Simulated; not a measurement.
Relaxation of C11H39O20Sn12²⁺ (relaxed from a model of [(RSn)12O14(OH)6]2+, R = Me, whose bonding it doesn't keep) with UKS r2SCAN-D4/def2-SVP.

```sh
$ dft run in.yaml --threads 11 --pin off --events-out ev --progress --plain --max-ram 174080MiB --backend cuda --devices 0, --max-vram 75GiB
```

```yaml
crystal:
  periodic: [false, false, false]
  atoms:
    - {symbol: Sn, position_ang: [0.206800, 1.943780, 2.568200]}
    - {symbol: Sn, position_ang: [1.915040, 3.030340, 0.094780]}
    - {symbol: Sn, position_ang: [2.796400, 0.339950, 1.583680]}
    - {symbol: Sn, position_ang: [0.181090, 1.111260, -1.346400]}
    - {symbol: Sn, position_ang: [1.971670, -2.265990, 0.024600]}
    - {symbol: Sn, position_ang: [-2.431520, 0.459870, 1.699070]}
    - {symbol: Sn, position_ang: [-0.257960, -1.740500, 2.151230]}
    - {symbol: Sn, position_ang: [-2.009490, 2.753950, -0.376260]}
    - {symbol: Sn, position_ang: [2.672770, -0.142680, -2.156850]}
    - {symbol: Sn, position_ang: [-0.082380, -1.583000, -2.998570]}
    - {symbol: Sn, position_ang: [-1.763190, -2.578620, -0.459360]}
    - {symbol: Sn, position_ang: [-2.740500, 0.065850, -1.993360]}
    - {symbol: O, position_ang: [1.042710, 1.182860, 0.807480]}
    - {symbol: O, position_ang: [-0.711610, 0.087390, 2.868820]}
    - {symbol: O, position_ang: [-1.627810, 2.381640, 1.600240]}
    - {symbol: O, position_ang: [-0.056570, 3.263270, -0.621310]}
    - {symbol: O, position_ang: [2.355140, 1.768570, -1.539970]}
    - {symbol: O, position_ang: [1.721200, -1.419360, 1.943460]}
    - {symbol: O, position_ang: [3.235540, -0.628400, -0.248750]}
    - {symbol: O, position_ang: [-1.702060, 1.826190, -2.243380]}
    - {symbol: O, position_ang: [0.894230, 0.216290, -3.229880]}
    - {symbol: O, position_ang: [0.091690, -2.904580, 0.450380]}
    - {symbol: O, position_ang: [1.692600, -2.029000, -1.949720]}
    - {symbol: O, position_ang: [-2.158190, -1.513090, 1.302790]}
    - {symbol: O, position_ang: [-3.132870, 0.956410, -0.117040]}
    - {symbol: O, position_ang: [-0.973210, -0.826150, -1.222910]}
    - {symbol: O, position_ang: [1.178200, 3.767360, 1.955060]}
    - {symbol: O, position_ang: [2.056520, 1.235340, 3.386790]}
    - {symbol: O, position_ang: [3.670150, 2.225570, 1.003630]}
    - {symbol: O, position_ang: [-1.051220, -3.362360, -2.312540]}
    - {symbol: O, position_ang: [-1.868400, -0.691210, -3.812420]}
    - {symbol: O, position_ang: [-3.517270, -1.837640, -1.418820]}
    - {symbol: C, position_ang: [-0.390710, 2.772570, 4.417670]}
    - {symbol: C, position_ang: [2.745230, 4.818450, -0.657410]}
    - {symbol: C, position_ang: [4.571750, -0.300620, 2.533720]}
    - {symbol: C, position_ang: [3.228760, -3.920190, 0.339690]}
    - {symbol: C, position_ang: [-4.003300, 0.563380, 3.091600]}
    - {symbol: C, position_ang: [-0.522510, -3.116950, 3.707400]}
    - {symbol: C, position_ang: [-3.360670, 4.348190, -0.670050]}
    - {symbol: C, position_ang: [4.230030, -0.350270, -3.565630]}
    - {symbol: C, position_ang: [0.464020, -2.449610, -4.845290]}
    - {symbol: C, position_ang: [-2.657350, -4.369520, 0.198790]}
    - {symbol: C, position_ang: [-4.531630, 0.647430, -2.948790]}
    - {symbol: H, position_ang: [0.541980, 4.451040, 1.774880]}
    - {symbol: H, position_ang: [2.021800, 0.705790, 4.174730]}
    - {symbol: H, position_ang: [4.310220, 2.091640, 0.312600]}
    - {symbol: H, position_ang: [-1.383950, -4.076190, -2.842470]}
    - {symbol: H, position_ang: [-1.555960, 0.085150, -4.270190]}
    - {symbol: H, position_ang: [-4.384270, -2.201130, -1.547580]}
    - {symbol: H, position_ang: [0.499530, 3.201320, 4.840180]}
    - {symbol: H, position_ang: [-1.142550, 3.505680, 4.189710]}
    - {symbol: H, position_ang: [-0.771110, 1.948080, 4.991960]}
    - {symbol: H, position_ang: [3.794060, 4.618700, -0.773800]}
    - {symbol: H, position_ang: [2.239800, 4.987300, -1.589710]}
    - {symbol: H, position_ang: [2.534950, 5.569860, 0.080630]}
    - {symbol: H, position_ang: [4.285590, -1.137590, 3.143750]}
    - {symbol: H, position_ang: [5.252820, -0.569010, 1.747280]}
    - {symbol: H, position_ang: [4.903670, 0.544690, 3.107770]}
    - {symbol: H, position_ang: [2.684390, -4.605890, 0.964370]}
    - {symbol: H, position_ang: [3.436410, -4.329400, -0.632690]}
    - {symbol: H, position_ang: [4.110760, -3.536290, 0.820200]}
    - {symbol: H, position_ang: [-4.523580, 1.481100, 2.883950]}
    - {symbol: H, position_ang: [-4.617750, -0.303550, 2.925700]}
    - {symbol: H, position_ang: [-3.547980, 0.561210, 4.065950]}
    - {symbol: H, position_ang: [-1.537800, -2.999390, 4.040560]}
    - {symbol: H, position_ang: [-0.339120, -4.085550, 3.278720]}
    - {symbol: H, position_ang: [0.193170, -2.860830, 4.467410]}
    - {symbol: H, position_ang: [-2.857560, 5.034140, -1.327560]}
    - {symbol: H, position_ang: [-4.230150, 3.906820, -1.122970]}
    - {symbol: H, position_ang: [-3.564230, 4.770320, 0.297630]}
    - {symbol: H, position_ang: [4.721510, -1.278260, -3.336490]}
    - {symbol: H, position_ang: [3.737840, -0.364610, -4.521440]}
    - {symbol: H, position_ang: [4.873670, 0.502110, -3.443260]}
    - {symbol: H, position_ang: [-0.452980, -2.789830, -5.290830]}
    - {symbol: H, position_ang: [0.926490, -1.656690, -5.404850]}
    - {symbol: H, position_ang: [1.142580, -3.251430, -4.618970]}
    - {symbol: H, position_ang: [-3.676020, -4.116230, 0.426450]}
    - {symbol: H, position_ang: [-2.569350, -5.065870, -0.613860]}
    - {symbol: H, position_ang: [-2.096080, -4.666360, 1.064950]}
    - {symbol: H, position_ang: [-4.283850, 1.547880, -3.481060]}
    - {symbol: H, position_ang: [-4.792470, -0.162890, -3.604800]}
    - {symbol: H, position_ang: [-5.255570, 0.808020, -2.171220]}
basis:
  gaussian: {orbitals: def2-SVP, fitting: {mean_field: def2-universal-jkfit}}
total_charge: 2
magnetization: {spin_polarized: true, initial_magnetization: 1}
hamiltonian: {xc: r2scan, dispersion: d4}
scf: {lower_state_search: "off"}
output: {orbitals: {seedname: orbitals}}
relax: {f_tol: 0.03, max_steps: 70}
```

It took 3.8 min on 11 threads of AMD EPYC 7R13 on a shared host and a whole NVIDIA H100 80GB HBM3, peak host memory 1.8 GiB.

Positions (Å) and forces (eV/Å) at steps 1, 2 of 24:

```xyz
82
step=1 energy=-122930.5396 eV
Sn    0.207    1.944    2.568   -0.694    1.400    2.812
Sn    1.915    3.030    0.095    1.350    2.825   -0.992
Sn    2.796    0.340    1.584    2.712   -0.697    1.524
Sn    0.181    1.111   -1.346    0.524    2.217   -2.211
Sn    1.972   -2.266    0.025    1.570   -2.541    0.563
Sn   -2.432    0.460    1.699   -2.227   -0.175    2.010
Sn   -0.258   -1.740    2.151   -0.249   -1.650    2.141
Sn   -2.009    2.754   -0.376   -1.457    2.318   -0.448
Sn    2.673   -0.143   -2.157    2.088    0.125   -1.801
Sn   -0.082   -1.583   -2.999    0.573   -2.167   -3.207
Sn   -1.763   -2.579   -0.459   -1.757   -3.134    0.585
Sn   -2.740    0.066   -1.993   -3.540    0.357   -1.626
O     1.043    1.183    0.807    0.530    0.256    0.923
O    -0.712    0.087    2.869   -0.033    0.479   -0.799
O    -1.628    2.382    1.600    0.409   -0.618   -0.246
O    -0.057    3.263   -0.621    0.556   -1.154   -0.365
O     2.355    1.769   -1.540   -1.269   -0.008    0.344
O     1.721   -1.419    1.943    0.018    0.458   -0.817
O     3.236   -0.628   -0.249   -0.754    0.106    0.173
O    -1.702    1.826   -2.243    1.362   -0.446    0.702
O     0.894    0.216   -3.230   -0.437    0.657    1.392
O     0.092   -2.905    0.450   -0.410    0.793   -0.197
O     1.693   -2.029   -1.950   -0.445    0.790   -0.057
O    -2.158   -1.513    1.303    0.703    0.092   -0.582
O    -3.133    0.956   -0.117    0.740    0.041   -0.495
O    -0.973   -0.826   -1.223   -0.430   -0.578   -0.220
O     1.178    3.767    1.955    0.839   -1.491   -0.022
O     2.057    1.235    3.387   -0.212    0.697   -1.737
O     3.670    2.226    1.004   -1.462   -0.066    0.860
O    -1.051   -3.362   -2.313    0.672    1.699    1.128
O    -1.868   -0.691   -3.812   -0.038   -0.748    1.198
O    -3.517   -1.838   -1.419    1.944    0.861    0.297
C    -0.391    2.773    4.418    0.193   -0.321   -0.790
C     2.745    4.818   -0.657   -0.436   -0.840    0.278
C     4.572   -0.301    2.534   -0.728    0.236   -0.452
C     3.229   -3.920    0.340   -0.545    0.709   -0.144
C    -4.003    0.563    3.092    0.650   -0.031   -0.643
C    -0.523   -3.117    3.707    0.107    0.589   -0.602
C    -3.361    4.348   -0.670    0.708   -0.766    0.226
C     4.230   -0.350   -3.566   -0.715    0.070    0.801
C     0.464   -2.450   -4.845   -0.168    0.282    0.820
C    -2.657   -4.370    0.199    0.349    0.793   -0.244
C    -4.532    0.647   -2.949    0.702   -0.244    0.489
H     0.542    4.451    1.775   -0.712    0.875   -0.143
H     2.022    0.706    4.175   -0.026   -0.588    0.880
H     4.310    2.092    0.313    0.851   -0.103   -0.745
H    -1.384   -4.076   -2.842   -0.431   -0.653   -0.600
H    -1.556    0.085   -4.270    0.232    0.867   -0.817
H    -4.384   -2.201   -1.548   -0.883   -0.348   -0.139
H     0.500    3.201    4.840    0.538    0.407    0.497
H    -1.143    3.506    4.190   -0.606    0.598    0.124
H    -0.771    1.948    4.992   -0.374   -0.448    0.659
H     3.794    4.619   -0.774    0.836    0.154   -0.173
H     2.240    4.987   -1.590   -0.223    0.364   -0.760
H     2.535    5.570    0.081    0.018    0.757    0.421
H     4.286   -1.138    3.144    0.061   -0.685    0.542
H     5.253   -0.569    1.747    0.720   -0.287   -0.388
H     4.904    0.545    3.108    0.456    0.510    0.510
H     2.684   -4.606    0.964   -0.213   -0.641    0.440
H     3.436   -4.329   -0.633    0.304   -0.493   -0.613
H     4.111   -3.536    0.820    0.754    0.047    0.359
H    -4.524    1.481    2.884   -0.565    0.624    0.056
H    -4.618   -0.304    2.926   -0.598   -0.562    0.054
H    -3.548    0.561    4.066    0.128    0.014    0.803
H    -1.538   -2.999    4.041   -0.715   -0.105    0.436
H    -0.339   -4.086    3.279    0.108   -0.838   -0.067
H     0.193   -2.861    4.467    0.449   -0.035    0.729
H    -2.858    5.034   -1.328    0.193    0.653   -0.482
H    -4.230    3.907   -1.123   -0.749   -0.127   -0.331
H    -3.564    4.770    0.298   -0.305    0.468    0.606
H     4.722   -1.278   -3.336    0.527   -0.659   -0.019
H     3.738   -0.365   -4.521   -0.160   -0.010   -0.810
H     4.874    0.502   -3.443    0.600    0.559   -0.096
H    -0.453   -2.790   -5.291   -0.547   -0.317   -0.574
H     0.926   -1.657   -5.405    0.366    0.414   -0.660
H     1.143   -3.251   -4.619    0.551   -0.661   -0.094
H    -3.676   -4.116    0.426   -0.823   -0.097    0.292
H    -2.569   -5.066   -0.614   -0.046   -0.756   -0.437
H    -2.096   -4.666    1.065    0.236   -0.515    0.679
H    -4.284    1.548   -3.481   -0.098    0.694   -0.519
H    -4.792   -0.163   -3.605   -0.399   -0.455   -0.595
H    -5.256    0.808   -2.171   -0.749    0.203    0.405
82
step=2 energy=-122934.0416 eV
Sn    0.168    2.014    2.697    0.569   -0.645   -1.551
Sn    1.981    3.176    0.036   -0.611   -1.529    0.852
Sn    2.928    0.304    1.648   -1.477    0.628   -0.772
Sn    0.203    1.186   -1.409   -0.204   -0.277   -0.093
Sn    2.038   -2.407    0.024   -0.931    1.138   -0.289
Sn   -2.565    0.442    1.774    1.066   -0.096   -1.034
Sn   -0.255   -1.809    2.270    0.150    0.863   -1.041
Sn   -2.049    2.881   -0.396    0.735   -1.171    0.227
Sn    2.777   -0.104   -2.232   -1.058   -0.063    0.922
Sn   -0.043   -1.663   -3.156   -0.491    0.811    1.669
Sn   -1.832   -2.701   -0.440    0.773    1.374   -0.289
Sn   -2.895    0.104   -2.076    1.629   -0.503    0.832
O     1.155    1.297    0.919    0.294    0.307    0.286
O    -0.734    0.109    2.809   -0.245    0.046    0.047
O    -1.622    2.320    1.563   -0.013    0.056    0.126
O    -0.028    3.224   -0.658    0.112    0.000   -0.306
O     2.298    1.785   -1.542   -0.189    0.180   -0.199
O     1.716   -1.409    1.876    0.142   -0.184   -0.094
O     3.165   -0.641   -0.258    0.107   -0.026    0.081
O    -1.665    1.802   -2.194   -0.087    0.221    0.092
O     0.887    0.221   -3.163    0.252    0.014   -0.042
O     0.069   -2.845    0.456    0.013   -0.090    0.183
O     1.685   -1.950   -1.943    0.104   -0.060   -0.176
O    -2.099   -1.506    1.280    0.009   -0.093    0.187
O    -3.064    0.986   -0.138   -0.179    0.092   -0.075
O    -1.071   -0.904   -1.356   -0.190   -0.247   -0.069
O     1.196    3.738    1.937   -0.122    0.329    0.003
O     2.047    1.245    3.346    0.006   -0.169    0.306
O     3.630    2.230    1.006    0.311    0.053   -0.170
O    -1.038   -3.327   -2.298    0.164   -0.194   -0.111
O    -1.858   -0.686   -3.788   -0.063    0.212   -0.519
O    -3.484   -1.819   -1.419   -0.225    0.054   -0.008
C    -0.423    2.809    4.495   -0.053    0.127    0.202
C     2.782    4.901   -0.697    0.124    0.297   -0.095
C     4.649   -0.331    2.570    0.211   -0.045    0.092
C     3.280   -3.993    0.347    0.190   -0.350    0.010
C    -4.075    0.566    3.143   -0.337   -0.016    0.198
C    -0.529   -3.168    3.775    0.007   -0.145    0.289
C    -3.395    4.404   -0.675   -0.062    0.237    0.008
C     4.283   -0.352   -3.603    0.219    0.032   -0.078
C     0.496   -2.497   -4.937    0.089   -0.202   -0.332
C    -2.695   -4.442    0.228   -0.141   -0.150   -0.032
C    -4.624    0.679   -2.992   -0.351    0.075   -0.152
H     0.565    4.461    1.794    0.053    0.221    0.149
H     2.033    0.728    4.163    0.121    0.058    0.197
H     4.324    2.111    0.338    0.230    0.111    0.095
H    -1.382   -4.051   -2.835   -0.043   -0.169   -0.073
H    -1.579    0.080   -4.320   -0.118   -0.055   -0.213
H    -4.364   -2.190   -1.545   -0.195   -0.088    0.019
H     0.486    3.240    4.911    0.038    0.246    0.425
H    -1.184    3.550    4.263   -0.262    0.286    0.308
H    -0.805    1.970    5.074   -0.187   -0.003    0.429
H     3.843    4.694   -0.810    0.363    0.345   -0.167
H     2.266    5.066   -1.639    0.059    0.362   -0.324
H     2.568    5.654    0.059    0.163    0.505   -0.016
H     4.353   -1.178    3.187    0.266   -0.275    0.271
H     5.338   -0.602    1.773    0.459   -0.175    0.029
H     4.976    0.531    3.148    0.413    0.028    0.285
H     2.721   -4.679    0.982    0.125   -0.422    0.156
H     3.490   -4.405   -0.638    0.281   -0.403   -0.117
H     4.167   -3.592    0.835    0.337   -0.164    0.124
H    -4.597    1.498    2.933   -0.369    0.179    0.190
H    -4.692   -0.314    2.974   -0.428   -0.136    0.245
H    -3.596    0.564    4.122   -0.141    0.005    0.361
H    -1.559   -3.047    4.106   -0.225   -0.191    0.314
H    -0.342   -4.146    3.333    0.013   -0.380    0.157
H     0.195   -2.912    4.546    0.084   -0.228    0.453
H    -2.892    5.100   -1.344   -0.145    0.418   -0.170
H    -4.273    3.947   -1.133   -0.309    0.099   -0.109
H    -3.607    4.830    0.304   -0.235    0.324    0.135
H     4.778   -1.294   -3.373    0.287   -0.194   -0.118
H     3.779   -0.366   -4.569    0.128    0.001   -0.368
H     4.937    0.510   -3.486    0.397    0.128   -0.250
H    -0.440   -2.833   -5.378   -0.039   -0.230   -0.493
H     0.959   -1.684   -5.495    0.179   -0.034   -0.475
H     1.182   -3.305   -4.696    0.242   -0.312   -0.317
H    -3.726   -4.186    0.462   -0.362   -0.303    0.185
H    -2.605   -5.148   -0.595   -0.171   -0.519    0.002
H    -2.124   -4.745    1.104   -0.028   -0.350    0.259
H    -4.362    1.589   -3.529   -0.316    0.275   -0.291
H    -4.874   -0.148   -3.655   -0.423   -0.003   -0.335
H    -5.349    0.838   -2.198   -0.486    0.152   -0.041
```

In the def2 sets Sn takes a core potential; there is no spin–orbit coupling. Single mean-field runs in def2-SVP are fitted with def2-universal-jkfit.
